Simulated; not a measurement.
Sb4+, configuration [Kr] 4d10 5s1. Calculated with a radial shooting solver on a logarithmic mesh with Libxc functionals: scalar-relativistic Kohn-Sham, PBEsol, spin-polarised, spherical densities, finite nucleus; open shells are filled with parallel spins first (spin-orbit coupling, left out, can overturn this in heavy ions); Fermi nuclear charge, rms radius 4.6802 fm.

Normalised radial functions P(r) = r R(r), r in bohr:

r,4d down
0.001721,0.0000
0.001988,0.0000
0.002296,0.0000
0.00263,0.0000
0.003038,0.0001
0.00348,0.0001
0.004019,0.0001
0.004642,0.0002
0.005318,0.0003
0.006142,0.0004
0.007037,0.0006
0.008126,0.0009
0.009385,0.0013
0.01075,0.0019
0.01242,0.0027
0.01423,0.0040
0.01643,0.0058
0.01898,0.0086
0.02174,0.0122
0.02511,0.0177
0.02876,0.0249
0.03322,0.0354
0.03836,0.0500
0.04395,0.0684
0.05076,0.0941
0.05816,0.1255
0.06716,0.1674
0.07757,0.2189
0.08887,0.2761
0.1026,0.3442
0.1185,0.4161
0.1358,0.4819
0.1568,0.5404
0.1797,0.5745
0.2075,0.5756
0.2396,0.5278
0.2745,0.4289
0.3171,0.2643
0.3633,0.0572
0.4195,-0.2010
0.4845,-0.4734
0.5551,-0.7145
0.6411,-0.9204
0.7345,-1.0441
0.8482,-1.0870
0.9796,-1.0422
1.122,-0.9344
1.296,-0.7753
1.485,-0.6070
1.715,-0.4338
1.981,-0.2847
2.269,-0.1753
2.621,-0.0943
3.002,-0.0466
3.467,-0.0192
4.004,-0.0067
4.588,-0.0021
5.298,-0.0005
6.07,-0.0001
7.01,0.0000

4d down: eigenvalue -75.674 eV, 1 radial node at r = 0.376 bohr, <r> = 1.01 bohr, 90 % of the charge inside 1.54 bohr.

Timing: the calculation behind this needed 0.27 s of wall time on one thread of Arm Neoverse N1. The host was shared with other jobs, which can slow a run.
